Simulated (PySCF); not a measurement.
Species: C₄H₅F₃.
Atom-mapped SMILES: `[F:1][CH:2]1[CH2:3][C:4]([F:5])([F:6])[CH2:7]1` (hydrogens: H8 on C2; H9, H10 on C3; H11, H12 on C7)

Geometry (GFN2-xTB, Å), atoms numbered from 1 in this order:
```xyz
12
C4H5F3 angstrom
F      1.342    1.512   -0.899
C      0.709    0.828    0.102
C      0.837   -0.701    0.000
C     -0.690   -0.798    0.049
F     -1.276   -1.529   -0.928
F     -1.174   -1.301    1.213
C     -0.816    0.723   -0.074
H      1.044    1.265    1.045
H      1.234   -1.021   -0.961
H      1.360   -1.204    0.809
H     -1.141    1.026   -1.066
H     -1.429    1.199    0.685
```

Jobs on this species (12 atoms, 56 electrons) with PySCF (density fitting). Hardware of each: Arm Neoverse N1, one thread, no GPU (shared host). The host was shared with other jobs, so the times are rough.

| level and settings | work | basis functions | SCF cycles | wall time |
| --- | --- | --- | --- | --- |
| B3LYP/pcJ-1 | spin–spin couplings from 12 perturbed nuclei, spin–dipole term for 3 of them | 239 | ? | ? |
| delta-SCF UKS SCAN, pcX-2 on the ionised atom, pcseg-1 elsewhere, spin-free X2C | ΔSCF core ionisation, 6 holes | 154 | ? | ? |
| PBE0/pcSseg-1 | shieldings, charges and field gradients | 144 | 12 | 23 s |
| B3LYP/def2-SVPD | 8 singlets by full TDDFT, 3 Tamm–Dancoff triplets, polarisability | 189 | 12 | 46 s |

Task: Fill in the missing figures.

Result: 
- B3LYP/pcJ-1; spin–spin couplings from 12 perturbed nuclei, spin–dipole term for 3 of them: 76 s, 12 SCF cycles
- delta-SCF UKS SCAN, pcX-2 on the ionised atom, pcseg-1 elsewhere, spin-free X2C; ΔSCF core ionisation, 6 holes: 94 s, 103 SCF cycles

Task: What do all jobs in the table cost together?

Result: About 4.0 min; the longest takes about 39 % of that, and about 4.1 times as long as the shortest.
